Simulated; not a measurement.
## Nudged elastic band run: ClF₃H₄SiZr

The input (input.yaml):

```yaml
crystal:
  periodic: [false, false, false]
  atoms:
    - { symbol: Zr, position_ang: [-0.122398, -0.312343, 0.030521] }
    - { symbol: F, position_ang: [-0.424128, -0.77619, 1.856359] }
    - { symbol: Cl, position_ang: [2.143553, -0.495573, -0.639137] }
    - { symbol: F, position_ang: [-0.950866, 1.332013, -0.478964] }
    - { symbol: F, position_ang: [-1.05579, -1.641473, -0.956749] }
    - { symbol: Si, position_ang: [1.717195, 2.688399, 1.320857] }
    - { symbol: H, position_ang: [3.086284, 2.45637, 1.884632] }
    - { symbol: H, position_ang: [1.778791, 2.963419, -0.149645] }
    - { symbol: H, position_ang: [1.014578, 3.800534, 2.040748] }
    - { symbol: H, position_ang: [0.91298, 1.429544, 1.565277] }
basis:
  gaussian: { orbitals: def2-SVP }
hamiltonian:
  xc: pbe
neb:
  order_check: false
  images: 5
  f_tol: 0.03
  max_iterations: 60
  final_atoms:
    - { symbol: Zr, position_ang: [0.28576869, 0.1020495, -0.20617756] }
    - { symbol: F, position_ang: [-0.79134145, 0.94822066, 1.6701034] }
    - { symbol: Cl, position_ang: [1.92540405, -0.1950173, -1.86479884] }
    - { symbol: F, position_ang: [-1.24986534, 0.73474511, -1.14212988] }
    - { symbol: F, position_ang: [0.23094555, -1.55285958, 0.73657079] }
    - { symbol: Si, position_ang: [1.81232365, 2.0982125, 1.01699934] }
    - { symbol: H, position_ang: [3.10580006, 1.74569561, 1.70737912] }
    - { symbol: H, position_ang: [1.98536965, 3.43197255, 0.33363927] }
    - { symbol: H, position_ang: [0.91991815, 2.50510684, 2.24099612] }
    - { symbol: H, position_ang: [-0.12412402, 1.6265741, 1.98131724] }
  initial_path:
    images:
      - { positions_ang: [[-0.122398, -0.312343, 0.030521], [-0.424128, -0.77619, 1.856359], [2.143553, -0.495573, -0.639137], [-0.950866, 1.332013, -0.478964], [-1.05579, -1.641473, -0.956749], [1.717195, 2.688399, 1.320857], [3.086284, 2.45637, 1.884632], [1.778791, 2.963419, -0.149645], [1.014578, 3.800534, 2.040748], [0.91298, 1.429544, 1.565277]] }
      - { positions_ang: [[-0.0818175, -0.20457036, 0.01427051], [-0.28670143, -0.52358351, 2.00809195], [2.22228002, -0.32586445, -0.70810446], [-0.94215657, 1.43400119, -0.53982137], [-1.01566332, -1.62536462, -0.87192796], [1.65433371, 2.55746278, 1.19242988], [2.93961537, 2.24694119, 1.83989805], [1.86612268, 2.99219418, -0.16805317], [0.89883896, 3.58600864, 1.94065217], [0.84534708, 1.30747496, 1.76646342]] }
      - { positions_ang: [[-0.04123701, -0.09679771, -0.00197998], [-0.14927487, -0.27097703, 2.15982489], [2.30100705, -0.15615591, -0.77707193], [-0.93344713, 1.53598938, -0.60067874], [-0.97553664, -1.60925624, -0.78710693], [1.59147241, 2.42652657, 1.06400277], [2.79294674, 2.03751238, 1.7951641], [1.95345436, 3.02096936, -0.18646135], [0.78309993, 3.37148328, 1.84055633], [0.77771416, 1.18540592, 1.96764983]] }
      - { positions_ang: [[-0.00065651, 0.01097493, -0.01823047], [-0.0118483, -0.01837054, 2.31155784], [2.37973407, 0.01355264, -0.84603939], [-0.9247377, 1.63797757, -0.66153611], [-0.93540996, -1.59314786, -0.70228589], [1.52861112, 2.29559035, 0.93557565], [2.64627811, 1.82808356, 1.75043014], [2.04078604, 3.04974455, -0.20486952], [0.66736089, 3.15695792, 1.7404605], [0.71008124, 1.06333687, 2.16883625]] }
      - { positions_ang: [[0.09481855, 0.04133312, -0.0808795], [-0.27167935, 0.30382652, 2.09773969], [2.22829073, -0.05597067, -1.18562587], [-1.03311358, 1.33690008, -0.82173403], [-0.54662479, -1.57971843, -0.22266699], [1.62318196, 2.22979774, 0.96271688], [2.79945209, 1.80062091, 1.7360798], [2.02231391, 3.17715388, -0.02536659], [0.75154664, 2.93967423, 1.90730571], [0.43201282, 1.25108262, 2.10632991]] }
      - { positions_ang: [[0.19029362, 0.07169131, -0.14352853], [-0.5315104, 0.62602359, 1.88392155], [2.07684739, -0.12549399, -1.52521236], [-1.14148946, 1.03582259, -0.98193195], [-0.15783962, -1.566289, 0.2569519], [1.71775281, 2.16400512, 0.98985811], [2.95262607, 1.77315826, 1.72172946], [2.00384178, 3.30456321, 0.15413634], [0.8357324, 2.72239053, 2.07415091], [0.1539444, 1.43882836, 2.04382357]] }
      - { positions_ang: [[0.28576869, 0.1020495, -0.20617756], [-0.79134145, 0.94822066, 1.6701034], [1.92540405, -0.1950173, -1.86479884], [-1.24986534, 0.73474511, -1.14212988], [0.23094555, -1.55285958, 0.73657079], [1.81232365, 2.0982125, 1.01699934], [3.10580006, 1.74569561, 1.70737912], [1.98536965, 3.43197255, 0.33363927], [0.91991815, 2.50510684, 2.24099612], [-0.12412402, 1.6265741, 1.98131724]] }
```

Command:

```bash
$ dft run input.yaml --threads 4 --pin off --max-ram 5120MiB --backend cpu --events-out ev --progress --plain --runs-dir out
```

Output, in part (warnings, iteration lines, the closing report on the highest movable image, with atoms numbered from 0):

```
NEB end point (image 0): max|allowed force component| = 6.480e-3 eV/Å (the criterion of neb.relax_end_points is 1.000e-2)
NEB end point (image 6): max|allowed force component| = 1.891e-2 eV/Å (the criterion of neb.relax_end_points is 1.000e-2)
NEB iter   1: max|band force component| = 7.644e0 eV/Å  barrier→ = 3.9212 eV  barrier← = 2.1208 eV  Δτ_max = 0.2000 Å  (212 SCF iters)
NEB iter   2: max|band force component| = 1.493e0 eV/Å  barrier→ = 2.6708 eV  barrier← = 0.8704 eV  Δτ_max = 0.1992 Å  (184 SCF iters)
NEB iter   3: max|band force component| = 1.375e0 eV/Å  barrier→ = 2.0446 eV  barrier← = 0.2442 eV  Δτ_max = 0.1971 Å  (180 SCF iters)
NEB iter   4: max|band force component| = 1.935e0 eV/Å  barrier→ = 2.0145 eV  barrier← = 0.2141 eV  Δτ_max = 0.1909 Å  (170 SCF iters)
NEB iter   5: max|band force component| = 1.660e0 eV/Å  barrier→ = 1.9496 eV  barrier← = 0.1492 eV  Δτ_max = 0.1993 Å  (166 SCF iters)
NEB iter   6: max|band force component| = 1.120e0 eV/Å  barrier→ = 1.9415 eV  barrier← = 0.1411 eV  Δτ_max = 0.1975 Å  (168 SCF iters)
NEB iter   7: max|band force component| = 6.294e-1 eV/Å  barrier→ = 1.9141 eV  barrier← = 0.1138 eV  Δτ_max = 0.1908 Å  (159 SCF iters)
NEB iter   8: max|band force component| = 5.846e-1 eV/Å  barrier→ = 1.9178 eV  barrier← = 0.1174 eV  Δτ_max = 0.1188 Å  (164 SCF iters)
NEB iter   9: max|band force component| = 5.135e-1 eV/Å  barrier→ = 1.9229 eV  barrier← = 0.1225 eV  Δτ_max = 0.1977 Å  (148 SCF iters)
NEB iter  10: max|band force component| = 8.354e-1 eV/Å  barrier→ = 1.9522 eV  barrier← = 0.1518 eV  Δτ_max = 0.1007 Å  (157 SCF iters)
NEB iter  11: max|band force component| = 2.360e-1 eV/Å  barrier→ = 1.8920 eV  barrier← = 0.0916 eV  CI = image 5  Δτ_max = 0.2000 Å  (149 SCF iters)
NEB iter  12: max|band force component| = 3.146e-1 eV/Å  barrier→ = 1.9450 eV  barrier← = 0.1446 eV  CI = image 5  Δτ_max = 0.1010 Å  (155 SCF iters)
NEB iter  13: max|band force component| = 4.275e-1 eV/Å  barrier→ = 2.0087 eV  barrier← = 0.2083 eV  CI = image 5  Δτ_max = 0.0501 Å  (149 SCF iters)
NEB iter  14: max|band force component| = 4.959e-1 eV/Å  barrier→ = 2.0406 eV  barrier← = 0.2402 eV  CI = image 5  Δτ_max = 0.1023 Å  (147 SCF iters)
NEB iter  15: max|band force component| = 4.420e-1 eV/Å  barrier→ = 2.0554 eV  barrier← = 0.2550 eV  CI = image 5  Δτ_max = 0.0994 Å  (149 SCF iters)
NEB iter  16: max|band force component| = 3.146e-1 eV/Å  barrier→ = 2.0178 eV  barrier← = 0.2175 eV  CI = image 5  Δτ_max = 0.1961 Å  (147 SCF iters)
NEB iter  17: max|band force component| = 1.622e-1 eV/Å  barrier→ = 1.9785 eV  barrier← = 0.1781 eV  CI = image 5  Δτ_max = 0.1349 Å  (152 SCF iters)
NEB iter  18: max|band force component| = 4.137e-1 eV/Å  barrier→ = 1.9735 eV  barrier← = 0.1731 eV  CI = image 5  Δτ_max = 0.0683 Å  (166 SCF iters)
NEB iter  19: max|band force component| = 8.743e-2 eV/Å  barrier→ = 1.9566 eV  barrier← = 0.1562 eV  CI = image 5  Δτ_max = 0.1334 Å  (149 SCF iters)
NEB iter  20: max|band force component| = 8.085e-2 eV/Å  barrier→ = 1.9523 eV  barrier← = 0.1519 eV  CI = image 5  Δτ_max = 0.1297 Å  (148 SCF iters)
NEB iter  21: max|band force component| = 7.193e-2 eV/Å  barrier→ = 1.9427 eV  barrier← = 0.1424 eV  CI = image 5  Δτ_max = 0.0957 Å  (151 SCF iters)
NEB iter  22: max|band force component| = 9.534e-2 eV/Å  barrier→ = 1.9413 eV  barrier← = 0.1409 eV  CI = image 5  Δτ_max = 0.0478 Å  (147 SCF iters)
NEB iter  23: max|band force component| = 7.804e-2 eV/Å  barrier→ = 1.9401 eV  barrier← = 0.1398 eV  CI = image 5  Δτ_max = 0.0480 Å  (145 SCF iters)
NEB iter  24: max|band force component| = 1.898e-2 eV/Å  barrier→ = 1.9395 eV  barrier← = 0.1391 eV  CI = image 5  Δτ_max = 0.0000 Å  (296 SCF iters)
Total energy: -29873.84125172 eV, -1097.8434167837 hartree
Atom 0 at     0.124591     0.095086    -0.168788 Å, force     0.014281    -0.015310    -0.012957 eV/Å
Atom 1 at    -0.675633     0.942444     1.566879 Å, force     0.000178     0.001414     0.003740 eV/Å
Atom 2 at     1.873768    -0.094726    -1.788110 Å, force    -0.012510     0.001435     0.014617 eV/Å
Atom 3 at    -1.328107     0.679885    -1.256871 Å, force    -0.003472    -0.007529     0.003746 eV/Å
Atom 4 at     0.082334    -1.673574     0.544485 Å, force    -0.005910     0.012114    -0.006580 eV/Å
Atom 5 at     1.859870     2.007421     0.945577 Å, force    -0.006728     0.005993     0.002144 eV/Å
Atom 6 at     3.033985     1.739870     1.857705 Å, force     0.002427    -0.000389     0.006146 eV/Å
Atom 7 at     2.003642     3.448801     0.515715 Å, force    -0.002445     0.003962     0.005501 eV/Å
Atom 8 at     0.878323     2.462415     2.273314 Å, force     0.008025    -0.007482     0.002195 eV/Å
Atom 9 at     0.247427     1.837079     1.983993 Å, force     0.006153     0.005791    -0.018551 eV/Å
Dipole moment:     0.237515     0.500335     0.460905 e Å
```

The run converged. Beside the main top the profile has a ripple of under 15 meV (maxima at images 1, 5), which may be a very shallow well or noise. A vibrational analysis at the climbing image gives one clearly imaginary mode, 385i cm⁻¹: a first-order saddle point. The orbitals stay closed-shell, which can raise the energy where a bond breaks towards radicals; this wasn't checked here.

Final band (atoms are numbered from 1 in the order of the input):

| image | path coordinate (Å) | energy (eV) | Si6–H10 (Å) | Zr1–Si6 (Å) | F2–H10 (Å) |
| --- | --- | --- | --- | --- | --- |
| 0 | 0.00 | 0.00 | 1.51 | 3.75 | 2.60 |
| 1 | 1.44 | 0.00 | 1.51 | 3.85 | 2.72 |
| 2 | 2.89 | 0.00 | 1.51 | 3.75 | 2.79 |
| 3 | 4.33 | 0.15 | 1.51 | 3.80 | 2.35 |
| 4 | 5.77 | 0.81 | 1.50 | 3.38 | 1.87 |
| 5 | 7.22 | 1.94 | 1.93 | 2.81 | 1.35 |
| 6 | 7.84 | 1.80 | 2.21 | 2.79 | 1.00 |

The run took 3.8 min on 4 threads of Intel(R) Xeon(R) Platinum 8259CL CPU @ 2.50GHz (Skylake/Cascade Lake), with other jobs on the host, peak memory 0.23 GiB.
